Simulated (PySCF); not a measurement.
An unknown is described by computed data only.

Formula: C2H10N2SSi3.

| Property | Result |
| --- | --- |
| Dipole | 5.11 D [PBE0/pcSseg-1] |
| Rotational structure | rotational constants A, B, C: 1.616, 0.442, 0.428 GHz [GFN2-xTB] |
| 13C NMR | chemical shifts (computed TMS as zero) by class: 122.1 (1 C), 11.2 (1 C) ppm [GIAO PBE0/pcSseg-1] |
| 1H NMR | chemical shifts (computed TMS as zero) by class: 6.13 (1 H), 4.33 (1 H), 4.26 (1 H), 3.74 (1 H), 3.39 (1 H), 2.03 (3 H), 0.34 (2 H) ppm [GIAO PBE0/pcSseg-1] |
| NMR, other nuclei | isotropic shieldings of nuclei other than C and H, by class: -102 (1 N), 258 (1 N), 354 (1 Si), 454 (1 Si), 474 (1 Si), 694 (1 S) ppm [GIAO PBE0/pcSseg-1] |

The electronic properties come from PySCF, for the isolated species, density fitting. Levels stand in brackets. The structure is a single GFN2-xTB conformer in the gas phase; no vibrational or solvent corrections. Each NMR value is the plain mean over a class of atoms that symmetry, rotation or inversion makes alike.

Question: What is the compound? Reason from the data.

Answer: Numbering: `[CH3:1][S:2][Si@@H:3]([NH2:4])[SiH2:5][SiH2:6][C:7]#[N:8]`. Its formula, C2H10N2SSi3, gives 2 degrees of unsaturation: 0 rings and 2 π bonds in the structure found. 2 carbons fall into 2 classes; from least to most shielded: cyano carbon [C7] (122.1 ppm), S-methyl carbon [C1] (11.2 ppm). Hydrogen classes from least to most shielded: 1 H on an SiH silicon, Si3 (6.13 ppm), 1 H on an SiH2 silicon, Si6 (4.33 ppm), 1 H on an SiH2 silicon, Si6 (4.26 ppm), 1 H on an SiH2 silicon, Si5 (3.74 ppm), 1 H on an SiH2 silicon, Si5 (3.39 ppm), 3 H on an S-methyl carbon, C1 (2.03 ppm), 2 H on a silicon-bound nitrogen, N4 (0.34 ppm, a mean of values up to 0.6 ppm apart in this geometry). The other shieldings belong to: -102 ppm, cyano nitrogen [N8]; 258 ppm, silicon-bound nitrogen [N4]; 354 ppm, SiH silicon [Si3]; 454 ppm, SiH2 silicon [Si6]; 474 ppm, SiH2 silicon [Si5]; 694 ppm, sulfur bonded to C and Si [S2]. The optimised geometry has point group C1 and is an asymmetric top. Structure: `[Si@H](SC)(N)[SiH2][SiH2]C#N`. Computed isomers that give other values at the same levels: `N#CC[Si@@H](S)N([SiH3])[SiH3]` (13C chemical shifts (computed TMS as zero) by class: 119.3 (1 C), 4.4 (1 C) ppm). The assignments are read from this structure; whether some other isomer fits the data as well wasn't checked. The mirror image fits equally.

Shape of the structure used: `[CH3:1][S:2][Si@@H:3]([NH2:4])[SiH2:5][SiH2:6][C:7]#[N:8]`: C1–S2–Si3–N4 -175°, S2–Si3–Si5–Si6 -126°, Si3–Si5–Si6–C7 107°, H–N4–Si3–S2 -29°, H–N4–Si3–S2 -169°.

Timing: of two timed runs behind this (PBE0/pcSseg-1 NMR shielding; inputs of 18 atoms), the shorter needed 73 s of wall time and the longer 1.8 min, on one thread of Arm Neoverse N1 or Intel Xeon at 2.5 GHz. The hosts were shared with other jobs, which can slow a run.
